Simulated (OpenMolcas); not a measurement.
Multiconfigurational calculation on Cm⁷⁺

Input:

```
&GATEWAY
Coord
1

Cm 0.0 0.0 0.0
Basis=ANO-RCC-VDZP
Group=XYZ
NoMove
AngMom=0.0 0.0 0.0
AMFI
&SEWARD
&RASSCF
FileOrb=start.orb
Symmetry=2
Spin=4
nActEl=3 0 0
Inactive=21 22
Ras2=0 7
CIRoot=35 35 1
SDav=35
CIMx=300
Iter=120 100
PrWF=0.3
OrbListing=Nothing
MaxOrb=0
Atom
>>> COPY $Project.JobIph JOB001
&RASSCF
FileOrb=start.orb
Symmetry=2
Spin=2
nActEl=3 0 0
Inactive=21 22
Ras2=0 7
CIRoot=112 112 1
SDav=112
CIMx=300
Iter=120 100
PrWF=0.3
OrbListing=Nothing
MaxOrb=0
Atom
>>> COPY $Project.JobIph JOB002
&RASSI
NrOfJobIphs=2 35 105
1 2 3 4 5 6 7 8 9 10 11 12 13 14 15 16 17 18 19 20 21 22 23 24 25 26 27
28 29 30 31 32 33 34 35
1 2 3 4 5 6 7 8 9 10 11 12 13 14 15 16 17 18 19 20 21 22 23 24 25 26 27
28 29 30 31 32 33 34 35 36 37 38 39 40 41 42 43 44 45 46 47 48 49 50 51
52 53 54 55 56 57 58 59 60 61 62 63 64 65 66 67 68 69 70 71 72 73 74 75
76 77 78 79 80 81 82 83 84 85 86 87 88 89 90 91 92 93 94 95 96 97 98 99
100 101 102 103 104 105
IphNames
JOB001
JOB002
EJob
SpinOrbit
DIPRint=1.0
SOCoupling=1000.0
Subsets=2
MEES
Property=10
'ANGMOM' 1 'ANGMOM' 2 'ANGMOM' 3 'MLTPL  1' 1 'MLTPL  1' 2 'MLTPL  1' 3
'AMFI' 1 'AMFI' 2 'AMFI' 3 'MLTPL  2' 6
SOProperty=3
'ANGMOM' 1 'ANGMOM' 2 'ANGMOM' 3
```

Launched by
```bash
OMP_NUM_THREADS=1 MOLCAS_MEM=2252 MOLCAS_PROJECT=a pymolcas a.inp > a.log  # once for each step of the input, in one work folder
```

A driver script runs the steps one by one and writes start.orb anew before each from the orbitals found so far.

Output, cut to the results:

```
--- SEWARD ---
Basis set label: CM.ANO-RCC...8S7P5D3F1G.

      Electronic valence basis set:
      ------------------
      Associated Effective Charge  96.000000 au
      Associated Actual Charge     96.000000 au
      Nuclear Model: Point charge

      Shell  nPrim  nBasis  Cartesian Spherical Contaminant
         s      26       8        X
         p      23       7        X
         d      17       5                 X
         f      13       3                 X
         g       5       1                 X
                  Relativistic Douglas-Kroll-Hess integrals:
                    - DKH order of Hamiltonian: 2
                    - DKH order of Properties : 0
                  Atomic mean-field integrals
--- RASSCF ---
Wave function specifications:
      -----------------------------

      Number of closed shell electrons          86
      Number of electrons in active shells       3
      Max number of holes in RAS1 space          0
      Max nr of electrons in RAS3 space          0
      Number of inactive orbitals               43
      Number of active orbitals                  7
      Number of secondary orbitals              34
      Spin quantum number                      1.5
      State symmetry                             2
Orbital specifications:
      -----------------------

      Symmetry species                           1   2
                                                ag  au
      Frozen orbitals                            0   0
      Inactive orbitals                         21  22
      Active orbitals                            0   7
      RAS1 orbitals                              0   0
      RAS2 orbitals                              0   7
      RAS3 orbitals                              0   0
      Secondary orbitals                        21  13
      Deleted orbitals                           0   0
      Number of basis functions                 42  42
      Number of CSFs                            35
      Number of root(s) required                35
      Iter CI   SX   CI       RASSCF       Energy    max ROT     max BLB   max BLB  Level Ln srch  Step   QN
          iter iter root      energy       change     param      element    value   shift minimum  type update
 Nr of preliminary CI iterations:   1
      Total energies have been shifted. Add               -31000.00 au
        1   1    7    0  -179.18477732    0.00E+00   1.83E-01*  21  34 2 -9.76E-01*  0.00   0.00    SX    NO
        2   1    7    0  -180.56572982   -1.38E+00*  3.92E-02   22  32 2  2.06E-01*  0.00   0.00    SX    NO
        3   1    6    0  -180.61934548   -5.36E-02* -4.32E-03   22  32 2  2.23E-02*  0.00   0.00    SX    NO
        4   1    5    0  -180.62012599   -7.81E-04* -6.21E-04   22  35 2 -3.16E-03*  0.00   0.00    SX    NO
        5   1    5    0  -180.62014055   -1.46E-05*  2.04E-04   18  31 1  7.00E-04*  0.00   1.00    QN   YES
        6   1    4    0  -180.62014109   -5.43E-07*  2.57E-05   18  31 1 -1.13E-04*  0.00   0.86    QN   YES
        7   1    3    0  -180.62014111   -1.45E-08*  1.46E-07   14  33 1 -9.85E-07   0.00   1.00    QN   YES
        8   1    2    0  -180.62014111    1.09E-11   7.46E-09   14  27 2  6.51E-08   0.00   0.04    QN   YES
      Convergence after  8 iterations
        9   1    2    0  -180.62014111   -5.46E-11   7.46E-09   11  24 2  2.18E-08   0.00   0.04    QN   YES
      Natural orbitals and occupation numbers for root  1
      sym 2:   0.567446   0.124593   0.444555   0.597273   0.333095   0.189785   0.743252
      Natural orbitals and occupation numbers for root  2
      sym 2:   0.133271   0.525910   0.691109   0.469733   0.601382   0.233665   0.344931
      Natural orbitals and occupation numbers for root  3
      sym 2:   0.839859   0.225178   0.133990   0.091236   0.700078   0.248887   0.760773
::    RASSCF root number  1 Total energy: -31180.68257902
::    RASSCF root number  2 Total energy: -31180.68257902
::    RASSCF root number  3 Total energy: -31180.68257902
::    RASSCF root number  4 Total energy: -31180.68257902
::    RASSCF root number  5 Total energy: -31180.68257902
::    RASSCF root number  6 Total energy: -31180.68257902
::    RASSCF root number  7 Total energy: -31180.68257902
::    RASSCF root number  8 Total energy: -31180.68257902
::    RASSCF root number  9 Total energy: -31180.68257902
::    RASSCF root number 10 Total energy: -31180.68257902
::    RASSCF root number 11 Total energy: -31180.68257902
...
--- RASSI ---
SPIN-FREE ENERGIES:
  (Shifted by EMIN (a.u.) =     -31180.6825790202)

 SF State       Relative EMIN(au)   Rel lowest level(eV)    D:o, cm**(-1)      L_eff

     1             0.0000000000        0.0000000000              0.0000         6.0
     2             0.0000000000        0.0000000000              0.0000         6.0
     3             0.0000000000        0.0000000000              0.0000         6.0
     4             0.0000000000        0.0000000000              0.0000         6.0
     5             0.0000000000        0.0000000000              0.0000         6.0
     6             0.0000000000        0.0000000000              0.0000         6.0
     7             0.0000000000        0.0000000000              0.0000         6.0
     8             0.0000000000        0.0000000000              0.0000         6.0
     9             0.0000000000        0.0000000000              0.0000         6.0
    10             0.0000000000        0.0000000000              0.0000         6.0
    11             0.0000000000        0.0000000000              0.0000         6.0
    12             0.0000000000        0.0000000000              0.0000         6.0
    13             0.0000000000        0.0000000000              0.0000         6.0
    14             0.0624379143        1.6990222018          13703.5382         3.0
    15             0.0624379143        1.6990222018          13703.5382         2.8
    16             0.0624379143        1.6990222018          13703.5382         2.2
    17             0.0624379143        1.6990222018          13703.5382         2.7
    18             0.0624379143        1.6990222018          13703.5382         2.9
    19             0.0624379143        1.6990222018          13703.5382         3.0
    20             0.0624379143        1.6990222018          13703.5382         2.9
    21             0.0624379143        1.6990222018          13703.5382         2.7
...
```

Levels above the lowest, from the spin-orbit matrix, grouped by J:

| Configuration | Term | J | E (eV) | g | Term weight % | Second |
| --- | --- | --- | --- | --- | --- | --- |
| 5f3 | 4I* | 9/2 | 0.0000 | 0.765 | 81 | 17 2H*(1) |
| 5f3 | 4I* | 11/2 | 1.3261 | 0.972 | 94 | 5 2H*(1) |
| 5f3 | 4F* | 3/2 | 2.0755 | 0.643 | 60 | 24 2D*(1) |
| 5f3 | 4I* | 13/2 | 2.4267 | 1.092 | 90 | 9 2K* |
| 5f3 | 2H*(1) | 9/2 | 2.7257 | 1.011 | 36 | 33 2G*(1) |
| 5f3 | 4F* | 5/2 | 2.9609 | 0.957 | 66 | 17 4G* |
| 5f3 | 4S* | 3/2 | 3.2990 | 1.569 | 59 | 23 2P* |
| 5f3 | 4I* | 15/2 | 3.3523 | 1.163 | 75 | 22 2K* |
| 5f3 | 4F* | 7/2 | 3.3833 | 1.059 | 46 | 45 2G*(1) |
| 5f3 | 4G* | 5/2 | 3.4167 | 0.704 | 70 | 21 4F* |
| 5f3 | 4G* | 7/2 | 4.0254 | 1.050 | 67 | 25 4F* |
| 5f3 | 4F* | 9/2 | 4.3990 | 1.182 | 60 | 24 2H*(1) |
| 5f3 | 2K* | 13/2 | 4.4071 | 0.957 | 85 | 10 4I* |
| 5f3 | 2H*(1) | 11/2 | 4.4953 | 1.114 | 64 | 22 4G* |
| 5f3 | 4S* | 3/2 | 4.8678 | 1.169 | 25 | 20 4D* |
| 5f3 | 2P* | 1/2 | 4.9622 | 0.414 | 62 | 38 4D* |
| 5f3 | 2G*(1) | 7/2 | 5.0054 | 1.010 | 50 | 28 4F* |
| 5f3 | 4G* | 9/2 | 5.1180 | 1.126 | 82 | 12 2H*(1) |
| 5f3 | 2L* | 15/2 | 5.2166 | 1.038 | 45 | 35 2K* |
| 5f3 | 4D* | 5/2 | 5.2992 | 1.202 | 36 | 33 2D*(2) |
| 5f3 | 2H*(2) | 11/2 | 5.6529 | 1.065 | 36 | 28 2I* |
| 5f3 | 4D* | 3/2 | 5.7655 | 1.096 | 38 | 23 2D*(2) |
| 5f3 | 2D*(1) | 5/2 | 6.0045 | 1.212 | 68 | 20 4D* |
| 5f3 | 4G* | 11/2 | 6.2867 | 1.115 | 53 | 43 2I* |

High states are left out of the spin-orbit mixing, so the order of close 5f levels may be wrong. Without dynamic correlation excited terms often stand tens of per cent too high (terms of higher spin than the ground term too low), and those without a measured partner can miss by more than the paired ones. The free ion's ground configuration, as NIST lists it, lies outside this active space, so the lowest level here need not be the ground level. The basis is small and was not contracted for so high a charge. Only configurations of the active space appear. The first state left out of the spin-orbit step lies near 85000 cm-1 above the lowest spin-free state of the reference (among the parities and spins computed), and the list stops at four fifths of that energy or lower. The table shows the lowest 24 of 35 levels.

The RASSCF and RASSI steps took 41 s on 1 thread of Arm Neoverse V2, with other jobs on the host; the integral step is not counted.

The term weight is that of the spin-free term in the level, not the purity of its configuration. A number in round brackets counts repeated terms of one configuration in the order of the reference energies. * marks odd parity.
